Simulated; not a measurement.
A set of 12 reactions (hydrogenolysis), with CCSD(T)/CBS values in kJ/mol:

```tsv
reaction	ΔE
`CO[Si](C)(N)O` + H₂ → `CO[SiH](C)O` + NH₃	50.8
`CC(F)C(=N)O` + H₂ → `CCF` + `N=CO`	-42.8
`BO[Si]1(O)BN1` + H₂ → `O[SiH]1BN1` + `BO`	79.3
`[OH][GeH]([OH])[F]` + H₂ → `[OH][GeH2][F]` + H₂O	29.4
`[SiH3][O][GeH2][SiH3]` + H₂ → `[SiH3][O][GeH3]` + SiH₄	-5.0
`O[CH]1[SiH2][GeH2]1` + H₂ → `[CH2]1[SiH2][GeH2]1` + H₂O	-143.5
`[CH3][Ga]([Br])[Br]` + H₂ → `[Br][GaH][Br]` + CH₄	-18.6
`I[SiH2]C1=NC1` + H₂ → `[SiH3]I` + `C1=NC1`	-0.9
`FCS` + H₂ → CH₃SH + H–F	-106.7
`[SeH]C1OCS1` + H₂ → `C1OCS1` + H₂Se	-49.4
`O[Si](O)(Cl)[SiH](Cl)Cl` + H₂ → `O[SiH](Cl)[SiH](Cl)Cl` + H₂O	93.1
`O[BH][GaH2]` + H₂ → `[BH2][GaH2]` + H₂O	110.7
```

Isolated molecules relaxed with PBE0-D4/def2-TZVP; ΔE leaves out vibrations. CBS: MP2 limit from def2 TZ/QZ plus the TZ coupled-cluster correction, frozen cores. This one scheme is used for every species. DFT in def2-TZVPP. B3LYP here is the variant with VWN-RPA as its local correlation; programs differ in this. def2 core potentials past Kr. For Br, Ga, Ge, I, Se outer-core shells are correlated without core-valence functions, which leaves a few kJ/mol of doubt a bond. Scalar relativity is left out up to krypton. Each species was taken in one conformer, which may not be the lowest.

Problem. Give the mean, mean absolute and largest difference (level minus CCSD(T)/CBS, kJ/mol) for: PBE-D4, r2SCAN-D4, PBE0-D4, B3LYP-D4, ωB97M-V, PBE, r2SCAN, PBE0, CCSD/def2-TZVPP, CCSD(T)/def2-TZVPP, HF/def2-QZVPP, MP2/def2-QZVPP, SCS-MP2/def2-QZVPP, CCSD/CBS(def2). (Estimate.)

Solution. The program gave:
```csv
level,mean,mean absolute,largest
PBE-D4,4.1,7.7,18.0
r2SCAN-D4,5.2,6.0,16.2
PBE0-D4,-0.6,4.4,-8.6
B3LYP-D4,2.4,4.3,13.7
ωB97M-V,0.8,4.5,10.9
PBE,-1.2,8.7,-16.8
r2SCAN,3.7,4.8,16.0
PBE0,-5.3,7.4,-14.6
CCSD/def2-TZVPP,-4.9,4.9,-11.4
CCSD(T)/def2-TZVPP,-0.5,2.4,-4.5
HF/def2-QZVPP,-17.7,17.7,-39.5
MP2/def2-QZVPP,3.8,5.1,9.7
SCS-MP2/def2-QZVPP,-0.3,2.2,-7.7
CCSD/CBS(def2),-4.4,4.4,-8.7
```

The largest T1 diagnostic in the set is 0.014, for `O[BH][GaH2]` (customary mark 0.02).

CCSD(T)/CBS is a level of theory with its own doubt, and the functionals carry their triple-zeta basis error, so these figures describe this set and don't rank the functionals.

Wall times of runs on species here (2 to 15 atoms): PBE-D4/def2-TZVPP single point (34 runs), 0.1 to 15 s each on 2 to 4 threads, plus one NVIDIA H100 GPU for 4 of the runs; r2SCAN-D4/def2-TZVPP single point (34 runs), 0.2 to 18 s each on 2 to 4 threads, plus one NVIDIA H100 GPU for 4 of the runs; CCSD(T)/def2-TZVPP single point (34 runs), 0.1 s to 5.3 min each on 2 to 4 threads, plus one NVIDIA H100 GPU for 5 of the runs; PBE0-D4/def2-TZVP vibrational analysis (25 runs), 0.15 s to 2.6 min each on 2 to 4 threads. They ran on various AMD EPYC, Arm Neoverse and Intel Xeon processors (where recorded). Some hosts and some GPUs were shared with other jobs. The program was a development build.
